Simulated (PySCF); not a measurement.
CH₂BrF.
Geometry (PBE0-D3(BJ)/def2-TZVP, Å), atoms numbered from 1 in this order:
```xyz
5
CH2BrF angstrom
F     -0.6350    0.9717   -0.4950
C      0.0148   -0.1486   -0.1092
Br     1.9275    0.0668   -0.3063
H     -0.1751   -0.3390    0.9451
H     -0.2768   -0.9810   -0.7465
```

Level: wB97X-D/pcSseg-2 in PySCF, non-relativistic, on one gas-phase PBE0-D3(BJ)/def2-TZVP geometry that isn't relaxed in the solvent. The solvent is an IEF-PCM continuum (van der Waals radii × 1.2). Specific hydrogen bonds and non-electrostatic terms are outside this model. Spin–orbit coupling is left out although an atom past zinc is present.

Gas phase at wB97X-D/pcSseg-2: HOMO -10.19 eV, LUMO 1.53 eV, dipole 1.82 D.

**Question.** What does the continuum do to the energy, the frontier levels and the dipole at wB97X-D/pcSseg-2 in chloroform?

**Answer.** 
```json
{"solvent": "chloroform", "ε": "4.711", "E(solvent) − E(gas) (kcal/mol)": "-2.45", "polarisation term (kcal/mol)": "-2.75", "distortion of the solute (kcal/mol)": "0.30", "HOMO (eV)": "-10.14", "LUMO (eV)": "1.71", "dipole (D)": "2.21"}
```

The first energy column is the sum of the next two and covers electrostatics alone.

**Question.** Which radius a makes the point-dipole formula ΔE = −[(ε − 1)/(2ε + 1)]·μ²/a³ give the value in chloroform, with the gas-phase dipole?

**Answer.** μ = 0.716 au and |ΔE| = 0.00390 Eh give a = 1.91 Å; the farthest nucleus lies 1.77 Å from the centroid of the nuclei. The formula assumes a rigid point dipole at the centre of a sphere.

**Question.** Give the dipole vector in the frame of the coordinates (D, pointing from negative to positive charge), gas and chloroform.

**Answer.** Gas (-0.86, -1.48, 0.61), solvent (-1.11, -1.76, 0.73). Its length changes by +21 % and its direction by 2°.

The run took 18 s on one thread, Arm Neoverse N1 (aarch64), no GPU, shared host with 64 logical CPUs at a one-minute load of 55, and the process peaked at 0.77 GiB of memory. This is the whole shielding run at wB97X-D/pcSseg-2 in chloroform, SCF included.

wB97X-D is run here without its empirical dispersion term; that term would change no orbital, density or response property at a fixed geometry.
